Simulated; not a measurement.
Md I, configuration [Rn] 5f13 7s2. Calculated with a radial shooting solver on a logarithmic mesh with Libxc functionals: Dirac Kohn-Sham, BLYP, spin-unpolarised, spherical densities, point nucleus; open shells are shared between the two j in proportion to 2j + 1.

Spin-orbit splittings of the eigenvalues, e(l+1/2) - e(l-1/2), with zeta = 2 splitting/(2l+1) and mean radii in bohr:

shell,occ.,splitting (eV),zeta (eV),<r> j=l-1/2,<r> j=l+1/2
2p,6,6172,4114,0.03875,0.05031
3p,6,1457,971.2,0.1188,0.1394
3d,10,277.0,110.8,0.1196,0.1255
4p,6,397.3,264.8,0.2711,0.3104
4d,10,69.93,27.97,0.3037,0.3149
4f,14,19.54,5.583,0.2971,0.3024
5p,6,103.9,69.26,0.5722,0.6546
5d,10,15.26,6.104,0.7140,0.7421
5f,13,2.137,0.6105,1.072,1.123
6p,6,15.53,10.35,1.376,1.679

Time and hardware: the run behind this needed 0.32 s (wall time) on one thread (processor not recorded).
